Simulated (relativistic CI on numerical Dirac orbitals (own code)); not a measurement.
# Calculated levels, Ts XLVIII

Computed by Dirac-Coulomb-Breit CI, KLI orbitals optimised for each configuration, model QED, unscaled Slater integrals (own radial code, finite nucleus).

Configuration list (outside the closed core [Kr] 4d10 4f14): 5s2 5p6 5d2, 5s2 5p6 5d 5f, 5s2 5p5 5d3, 5s2 5p6 5d 5g, 5s2 5p6 5d 6s, 5s2 5p5 5d2 5f, 5s 5p6 5d3, 5s2 5p6 5f 6s, 5s2 5p5 5d2 5g, 5s2 5p6 5d 6p, 5s2 5p6 5f 5g, 5s 5p6 5d2 5f, 5s2 5p5 5d2 6s, 5s2 5p6 5d 6d, 5s 5p6 5d2 5g, 5s2 5p6 5d 6f, 5s2 5p5 5d2 6p, 5s2 5p6 5d 7s, 5s2 5p6 5d 6g, 5s2 5p6 5d 7p, 5s 5p6 5d 5f 6s, 5s2 5p6 5f2, 5s2 5p5 5f3, 5s2 5p6 5g2, 5s2 5p5 5f 5g2, 5s2 5p6 6s2, 5s2 5p5 5f 6s2, 5p6 5d4, 5p5 5d5, 5p5 5d4 5f, 5s2 5p6 5g 6s, 5s2 5p5 5f 5g 6s. Double excitations out of closed p, d and f shells are left out; levels of such configurations are missing from the list, as are those of other unlisted configurations, and high levels can miss mixing partners. These lack a partner that the ground configuration has and come out too high: 5s2 5p5 5d2 5g, 5s 5p6 5d2 5f, 5s2 5p5 5d2 6s, 5s 5p6 5d2 5g, 5s2 5p5 5d2 6p.

The lowest level is 5s2 5p6 5d2 3F_2, with 70 % of that term; Hund's rules for 5s2 5p6 5d2 give 3F with J = 2, in agreement.

```tsv
No.	Configuration	Term	J	E (cm⁻¹)	%	Next component (%)	jj configuration (%)
1	5s2 5p6 5d2	3F	2	0	70	25 1D	5d3/2^2 (99)
2	5s2 5p6 5d2	3P	0	66942	65	34 1S	5d3/2^2 (99)
3	5s2 5p6 5d2	3F	3	424536	100		5d3/2 5d5/2 (100)
4	5s2 5p6 5d2	3P	2	453326	50	27 1D	5d3/2 5d5/2 (99)
5	5s2 5p6 5d2	3P	1	464136	99		5d3/2 5d5/2 (99)
6	5s2 5p6 5d2	1G	4	466182	75	24 3F	5d3/2 5d5/2 (99)
7	5s2 5p6 5d2	3F	4	872591	75	24 1G	5d5/2^2 (99)
8	5s2 5p6 5d2	1D	2	896507	47	46 3P	5d5/2^2 (99)
9	5s2 5p6 5d2	1S	0	966637	65	34 3P	5d5/2^2 (99)
10	5s2 5p5 5d3	3D°	2	1493448	28	17 5F°	5p3/2^3 5d3/2^3 (98)
11	5s2 5p5 5d3	5D°	1	1514924	24	23 3P°	5p3/2^3 5d3/2^3 (96)
12	5s2 5p5 5d3	3P°	0	1518376	50	43 5D°	5p3/2^3 5d3/2^3 (99)
13	5s2 5p5 5d3	3F°	3	1531401	26	18 3G°	5p3/2^3 5d3/2^3 (99)
14	5s2 5p5 5d3	5F°	3	1882108	37	23 3D°	5p3/2^3 5d3/2^2 5d5/2 (99)
15	5s2 5p5 5d3	5S°	2	1901455	25	23 3P°	5p3/2^3 5d3/2^2 5d5/2 (98)
16	5s2 5p5 5d3	5G°	4	1904226	30	23 3F°	5p3/2^3 5d3/2^2 5d5/2 (99)
17	5s2 5p5 5d3	5D°	2	1922877	37	33 3F°	5p3/2^3 5d3/2^2 5d5/2 (97)
18	5s2 5p5 5d3	5D°	1	1924429	41	33 3D°	5p3/2^3 5d3/2^2 5d5/2 (99)
19	5s2 5p5 5d3	5D°	0	1933180	41	38 3P°	5p3/2^3 5d3/2^2 5d5/2 (98)
20	5s2 5p5 5d3	3G°	5	1933769	34	33 3H°	5p3/2^3 5d3/2^2 5d5/2 (98)
21	5s2 5p5 5d3	3F°	4	1936534	29	21 3H°	5p3/2^3 5d3/2^2 5d5/2 (98)
22	5s2 5p5 5d3	3G°	3	1936584	44	21 3F°	5p3/2^3 5d3/2^2 5d5/2 (98)
23	5s2 5p5 5d3	3H°	6	1938076	42	26 3I°	5p3/2^3 5d3/2^2 5d5/2 (100)
24	5s2 5p5 5d3	3G°	4	1962277	33	24 3F°	5p3/2^3 5d3/2^2 5d5/2 (99)
25	5s2 5p5 5d3	3D°	2	1966197	33	24 5D°	5p3/2^3 5d3/2^2 5d5/2 (98)
26	5s2 5p5 5d3	3S°	1	1966293	32	27 3P°	5p3/2^3 5d3/2^2 5d5/2 (99)
27	5s2 5p5 5d3	3G°	3	1973594	27	22 3F°	5p3/2^3 5d3/2^2 5d5/2 (98)
28	5s2 5p5 5d3	1H°	5	1995158	32	31 3G°	5p3/2^3 5d3/2^2 5d5/2 (99)
29	5s2 5p5 5d3	3F°	4	2018845	41	20 3G°	5p3/2^3 5d3/2^2 5d5/2 (98)
30	5s2 5p5 5d3	3P°	2	2030565	32	21 3D°	5p3/2^3 5d3/2^2 5d5/2 (98)
```

Energies count from the lowest computed level; ° marks odd parity. Filled j subshells are mostly left out of the jj labels.

The mean weight of the leading LS term, summed over parents, in these 30 levels is 45 %, and that of the leading jj configuration (from the same eigenvectors) 99 %, so jj coupling describes them better and the LS labels are nominal.

At this charge energies of transitions that change n are usually good to better than 1 %, and those within a shell (Δn = 0) to a few per cent.

LS names give the leading component of a level, which can be under half, so a name can repeat, a term be missing and a line seem to break the LS rules.

Time and hardware: the calculation behind this took 10 s of wall time on one thread of Arm Neoverse V2. The host was shared with other jobs, which can slow a run.
